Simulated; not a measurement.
`C[N](C)[Zn][O][SiH3]` + HCl → `[SiH3][O][Zn][Cl]` + `CNC`  (ligand exchange at a Zn–N bond)

Gas-phase electronic energies from the program, PBE0-D4/def2-TZVP geometries. CCSD(T)/CBS adds triple-zeta CCSD(T) − MP2 to the extrapolated MP2 energy (def2 sets, frozen cores). This one scheme is used for every species. DFT in def2-TZVPP. B3LYP here is the variant with VWN-RPA as its local correlation; programs differ in this. HSE06 is defined as in plane-wave codes. Scalar relativity is left out up to krypton. One conformer a species, not always the lowest.

| level | ΔE (kJ/mol) | difference from CCSD(T)/CBS |
| --- | --- | --- |
| LDA (SPW92) | -105.9 | 21.4 |
| PBE-D4 | -114.9 | 12.4 |
| BLYP-D4 | -112.0 | 15.3 |
| r2SCAN-D4 | -123.0 | 4.3 |
| B97M-V | -127.9 | -0.6 |
| PBE0-D4 | -126.2 | 1.1 |
| r2SCANh-D4 | -126.5 | 0.8 |
| r2SCAN0-D4 | -131.5 | -4.2 |
| BHLYP-D4 | -135.7 | -8.4 |
| CAM-B3LYP-D4 | -123.0 | 4.3 |
| ωB97X-V | -127.0 | 0.3 |
| ωB97M-V | -126.7 | 0.6 |
| B2PLYP | -124.4 | 2.9 |
| PBE-QIDH | -129.1 | -1.8 |
| PBE | -119.1 | 8.2 |
| revPBE | -123.2 | 4.1 |
| BLYP | -120.5 | 6.8 |
| r2SCAN | -124.4 | 2.9 |
| PBE0 | -130.0 | -2.7 |
| B3LYP | -128.4 | -1.1 |
| r2SCANh | -128.0 | -0.7 |
| r2SCAN0 | -133.2 | -5.9 |
| HSE06 | -130.2 | -2.9 |
| BHLYP | -140.9 | -13.6 |
| CAM-B3LYP | -127.0 | 0.3 |
| LC-ωPBE | -125.6 | 1.7 |
| RPA@PBE/def2-TZVPP | -110.7 | 16.6 |
| HF/def2-SVP | -155.6 | -28.3 |
| MP2/def2-SVP | -115.7 | 11.6 |
| CCSD/def2-SVP | -121.1 | 6.2 |
| CCSD(T)/def2-SVP | -117.0 | 10.3 |
| HF/def2-TZVPP | -162.8 | -35.5 |
| MP2/def2-TZVPP | -114.7 | 12.6 |
| SCS-MP2/def2-TZVPP | -119.1 | 8.2 |
| CCSD/def2-TZVPP | -124.2 | 3.1 |
| HF/def2-QZVPP | -165.1 | -37.8 |
| MP2/def2-QZVPP | -120.5 | 6.8 |
| SCS-MP2/def2-QZVPP | -124.9 | 2.4 |
| HF/CBS(def2) | -165.4 | -38.1 |
| MP2/CBS(def2) | -123.4 | 3.9 |
| CCSD(T)/CBS | -127.3 | 0 |

Largest T1 diagnostic among the species: 0.015.

From BLYP to BHLYP (50 % exact exchange), in def2-TZVPP and without D4, ΔE moves by −20.4 kJ/mol. In def2-TZVPP, CCSD(T) changes the Hartree–Fock value by +44.2 kJ/mol (the triples alone add +5.6 kJ/mol) and MP2 by +48.1 kJ/mol.

Wall times of runs on species here (2 to 15 atoms): CCSD(T)/def2-SVP single point (2 runs), 0.1 to 1.4 s each on 2 threads; CAM-B3LYP-D4/def2-TZVPP single point (4 runs), 0.25 to 3.4 s each on 2 to 4 threads, plus one NVIDIA H100 GPU for one of the runs; B97M-V/def2-TZVPP single point (4 runs), 0.7 to 9 s each on 2 to 4 threads, plus one NVIDIA H100 GPU for one of the runs; PBE0-D4/def2-TZVP vibrational analysis (4 runs), 1.5 s to 2.9 min each on 2 to 4 threads, plus one NVIDIA H100 GPU for one of the runs. They ran on AMD EPYC 7R13 or Arm Neoverse V1 (where recorded). Some hosts and some GPUs were shared, and the program was a development build.
